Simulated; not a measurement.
A nudged elastic band was laid between two geometries of CH$_{4}$ClFN$_{2}$Sn (10 atoms, charge 0, multiplicity 1).

Computed with RKS PBE0-D4/def2-SVP.

```yaml
movable_images: 5
climbing_image: yes
spring: 5.0 eV/Å²
optimiser: quadratic models (default)
start_path: through a guess of the saddle point
force_threshold: 0.05 eV/Å
iteration_limit: 60
end_points: relaxed
```

First end point:

```xyz
10
Properties=species:S:1:pos:R:3
F -0.684 -2.431 1.483
Sn 0.237 -1.301 0.217
Cl 1.740 -2.794 -0.746
N -0.801 0.044 -0.901
C -0.220 1.182 -0.176
N 0.681 0.589 0.821
H -1.811 0.047 -1.015
H -1.010 1.783 0.315
H 0.333 1.851 -0.864
H 1.619 0.978 0.869
```

Last end point:

```xyz
10
Properties=species:S:1:pos:R:3
F -1.615 -2.240 -0.059
Sn 0.082 -2.084 0.969
Cl 1.586 -2.467 -0.909
N -0.206 0.086 -0.231
C -0.233 1.344 0.396
N 0.701 2.188 0.478
H -1.106 -0.262 -0.575
H -1.189 1.546 0.903
H 0.524 -0.047 -0.936
H 1.539 1.886 -0.032
```

(1) Which bonds break or form, and what moves?

(2) Give the energies along the band, and the barrier.

(3) What is the geometry of the highest image?

The band took 42 iterations and of the order of 21 core-minutes.

## Answers

(1) Bonds broken: Sn2–N6, C5–H9. Bonds formed: N4–H9.

(2) The run converged. The highest image is number 2 of 0 to 6, 158.9 kJ/mol above the first end and 339.6 kJ/mol above the last; the last end lies 180.6 kJ/mol below the first. Neighbouring images differ by up to 1.9 eV, so the band resolves the path poorly. A vibrational analysis at the climbing image gives one clearly imaginary mode, 998i cm⁻¹: a first-order saddle point. The orbitals stay closed-shell, which can raise the energy where a bond breaks towards radicals; this wasn't checked here.

| image | path coordinate (Å) | energy (kJ/mol) | Sn2–N6 (Å) | C5–H9 (Å) | N4–H9 (Å) |
| --- | --- | --- | --- | --- | --- |
| 0 | 0.00 | 0.0 | 2.03 | 1.11 | 2.13 |
| 1 | 1.01 | 22.2 | 2.09 | 1.11 | 2.15 |
| 2 | 2.02 | 158.9 | 2.63 | 1.20 | 2.22 |
| 3 | 3.30 | 15.1 | 2.97 | 1.57 | 1.08 |
| 4 | 4.59 | -165.6 | 3.41 | 2.02 | 1.02 |
| 5 | 5.88 | -179.4 | 4.06 | 2.06 | 1.02 |
| 6 | 7.17 | -180.6 | 4.34 | 2.07 | 1.02 |

(3) 
```xyz
10
Properties=species:S:1:pos:R:3
F -1.102 -2.938 0.781
Sn 0.102 -1.402 0.841
Cl 1.956 -2.200 -0.454
N -0.806 0.012 -0.563
C -0.296 1.157 -0.048
N 0.950 1.073 0.587
H -1.777 0.048 -0.871
H -0.972 1.914 0.390
H 0.470 1.828 -0.683
H 1.557 0.458 0.023
```

The run took 11 min on 2 threads of Intel(R) Xeon(R) Platinum 8488C (Sapphire Rapids), on a shared host, peak memory 0.35 GiB.
